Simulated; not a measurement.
Values are calculated unless marked as measured or tabulated.
La+, configuration [Kr] 4d10 5s1 5p6 5d2 4f1 (not the ground configuration). Level of theory: scalar-relativistic Kohn-Sham, XLYP, spin-polarised, spherical densities, finite nucleus; open shells are filled with parallel spins first (spin-orbit coupling, left out, can overturn this in heavy ions); Fermi nuclear charge, rms radius 4.855 fm (a radial shooting solver on a logarithmic mesh with Libxc functionals).

Unscreened Slater integrals over Kohn-Sham orbitals (hartree). They are taken over the spin-up orbitals. Empty in this configuration: 6s.

F0(4f,4f): 0.73414
F2(4f,4f): 0.32853
F4(4f,4f): 0.20236
F6(4f,4f): 0.14455
F0(4f,5d): 0.39435
F2(4f,5d): 0.11715
F4(4f,5d): 0.062398
G1(4f,5d): 0.081495
G3(4f,5d): 0.057697
G5(4f,5d): 0.042108
F0(4f,5p): 0.55616
F2(4f,5p): 0.21944
G2(4f,5p): 0.14351
G4(4f,5p): 0.10502
F0(4f,5s): 0.61696
G3(4f,5s): 0.15042
F0(4f,6s): 0.27878
G3(4f,6s): 0.017310
F0(5d,5d): 0.31464
F2(5d,5d): 0.16121
F4(5d,5d): 0.10550
F0(5d,5p): 0.37354
F2(5d,5p): 0.17221
G1(5d,5p): 0.19451
G3(5d,5p): 0.11962
F0(5d,5s): 0.38636
G2(5d,5s): 0.11783
F0(5d,6s): 0.24812
G2(5d,6s): 0.078441
F0(5p,5p): 0.49250
F2(5p,5p): 0.26529
F0(5p,5s): 0.52685
G1(5p,5s): 0.35194
F0(5p,6s): 0.26960
G1(5p,6s): 0.022039
F0(5s,5s): 0.57170
F0(5s,6s): 0.27412
G0(5s,6s): 0.012192
F0(6s,6s): 0.21822

Derived for the open shells (J is the average intra-shell exchange parameter used in DFT+U). 5d: Racah B = F2/49 - 5 F4/441 = 0.002094 hartree, C = 35 F4/441 = 0.008373 hartree, C/B = 4.00, F4/F2 = 0.654, J = (F2 + F4)/14 = 0.01905 hartree. 4f: F4/F2 = 0.616, F6/F2 = 0.440, J = (286 F2 + 195 F4 + 250 F6)/6435 = 0.02635 hartree.

Cost: the calculation behind this took 0.32 s on one thread (processor not recorded).
